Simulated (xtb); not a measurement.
BrHg (SMILES [Br][Hg+]), charge +1, singlet, geometry from GFN2-xTB (such geometries of metal compounds can be far from the true shape).

Here is a job for xtb.
```
$ xtb mol.xyz --gfn 1 --chrg 1 --json

# file mol.xyz
2

Hg    -0.00000000    -0.00000000    -0.70933199
Br     0.00000000     0.00000000     1.62133027
```

Problem. What is the computed total energy (GFN1-xTB run with xtb 6.7.1)?

Solution. -4.2413 Eh

Problem. Estimate the partial charges in atom order that GFN1-xTB returns for this input.

Solution. Hg1 0.86, Br2 0.14

Problem. What HOMO-LUMO gap does GFN1-xTB give?

Solution. 2.80 eV
